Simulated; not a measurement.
The numbers below are computed, except where a source is named.
All-electron atom: Bk69+ in [Ar] 3d10.

Code: a radial shooting solver on a logarithmic mesh with Libxc functionals. Model: Dirac Kohn-Sham, relativistic LDA (MacDonald-Vosko exchange, VWN5 correlation), spin-unpolarised, spherical densities, finite nucleus; Fermi nuclear charge, rms radius 5.82 fm (estimated from 0.836 A^(1/3) + 0.57 fm).

Energy parts (hartree):
total: -27633.8645
kinetic: 35515.6115
electron-nucleus: -66834.5043
Hartree: 3937.6562
exchange-correlation: -252.6278

Orbitals (lengths in bohr, moments of r in powers of bohr; <r^-3> diverges for s and p1/2):
| orbital | occ. | eigenvalue (hartree) | <r> | <r^-3> |
|---|---|---|---|---|
| 1s1/2 | 2 | -4974.146 | 0.01267 | - |
| 2s1/2 | 2 | -1084.766 | 0.05215 | - |
| 2p1/2 | 2 | -1056.201 | 0.04187 | - |
| 2p3/2 | 4 | -874.4310 | 0.05266 | 42750 |
| 3s1/2 | 2 | -394.3150 | 0.1336 | - |
| 3p1/2 | 2 | -381.5881 | 0.1247 | - |
| 3p3/2 | 4 | -336.9069 | 0.1425 | 11520 |
| 3d3/2 | 4 | -317.6457 | 0.1220 | 2077 |
| 3d5/2 | 6 | -308.5986 | 0.1272 | 1553 |

The highest occupied level is 3d5/2 at -8397.4 eV. Summed over all electrons, <r^2> = 0.3788 bohr^2, which gives a Langevin (diamagnetic) susceptibility term of -0.3 x 10^-6 cm^3/mol. The electron density at the nucleus is 9.169e+06 e/bohr^3. The density falls to 0.001 e/bohr^3 at r = 0.48 bohr.

Cost: the run behind this took 0.06 s of wall time on one thread (processor not recorded).
